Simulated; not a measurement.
Correlation energies from several functionals, in hartree. Species: Cl2+ [Ne] 3s2 3p3; Mg [Ne] 3s2; Ar [Ar]; K9+ [Ne]. All-electron calculation, non-relativistic Kohn-Sham, exchange-only LDA, spin-polarised, spherical densities, point nucleus. Program: a radial shooting solver on a logarithmic mesh with Libxc functionals. Every spin shell is full or empty, so the densities are truly spherical. Functionals are evaluated on that one density, not self-consistently.

| functional | Cl2+ | Mg | Ar | K9+ |
|---|---|---|---|---|
| PW92 | -1.1941 | -0.88568 | -1.4215 | -0.98554 |
| VWN5 | -1.2003 | -0.88979 | -1.4279 | -0.99038 |
| PZ | -1.1880 | -0.88309 | -1.4195 | -0.98441 |
| Wigner | -0.70529 | -0.60399 | -0.92919 | -0.54479 |
| Chachiyo | -1.1702 | -0.86856 | -1.3957 | -0.97237 |
| PBE | -0.55242 | -0.40710 | -0.70168 | -0.41161 |
| PBEsol | -0.64979 | -0.48165 | -0.81494 | -0.48803 |
| P86 | -0.62974 | -0.46144 | -0.79757 | -0.50006 |
| AM05 | -1.0824 | -0.79613 | -1.2911 | -0.89152 |
| OP (B88) | -0.57913 | -0.44265 | -0.72428 | -0.46523 |
| r2SCAN | -0.55789 | -0.41304 | -0.69789 | -0.40388 |
| B95 | -0.65355 | -0.46727 | -0.81331 | -0.53246 |

Time and hardware: 4 timed runs behind this took 0.09 to 0.13 s of wall time each, on one thread (processor not recorded).
